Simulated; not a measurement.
Intended: CH₉AlO₂Si₂, singlet, geometry from GFN2-xTB (such geometries of metal compounds can be far from the true shape), SVWN5/STO-3G run with an electronic-structure code.

Here is a job for the program.
Input:
```yaml
crystal:
  periodic: [false, false, false]
  atoms:
    - {symbol: Al, position_ang: [0.32822742, 0.51741072, 0.46892231]}
    - {symbol: C, position_ang: [1.16848016, 1.86037234, 1.66597219]}
    - {symbol: H, position_ang: [1.79239289, 1.38246890, 2.42004864]}
    - {symbol: H, position_ang: [0.41324739, 2.46018410, 2.17392398]}
    - {symbol: H, position_ang: [1.79207614, 2.55355308, 1.10100796]}
    - {symbol: O, position_ang: [-0.78572777, 0.98862120, -0.69801574]}
    - {symbol: Si, position_ang: [-1.87081817, 1.39148817, -1.84213483]}
    - {symbol: H, position_ang: [-3.19780629, 1.07484934, -1.30942585]}
    - {symbol: H, position_ang: [-1.56441436, 0.61829392, -3.04673104]}
    - {symbol: H, position_ang: [-1.71333385, 2.83047692, -2.07166942]}
    - {symbol: O, position_ang: [0.70859396, -1.11571406, 0.58712668]}
    - {symbol: Si, position_ang: [1.04257281, -2.70645677, 0.66099281]}
    - {symbol: H, position_ang: [-0.19532967, -3.40007236, 1.02218297]}
    - {symbol: H, position_ang: [2.06855509, -2.86552681, 1.69579393]}
    - {symbol: H, position_ang: [1.53928084, -3.11649754, -0.65385383]}
basis:
  gaussian:
    orbitals: STO-3G
hamiltonian:
  xc: {name: SVWN5}
accuracy: tight
```

The log (banner, timings and long lists left out):

```
Error: YAML parse error: error: line 24 column 1: unknown variant `tight`, expected one of low, medium, high
  --> <input>:24:1
   |
22 | hamiltonian:
23 |   xc: {name: SVWN5}
24 | accuracy: tight
   | ^ unknown variant `tight`, expected one of low, medium, high
```

Task: Why isn't this the intended calculation, and what should change?

Result: accuracy has a value that isn't offered. The program stops before any SCF cycle: `Error: YAML parse error: error: line 24 column 1: unknown variant 'tight', expected one of low, medium, high`. Mend: low, medium or high.
```diff
   xc: {name: SVWN5}
-accuracy: tight
```
The mended run converges to -998.31097 Eh.
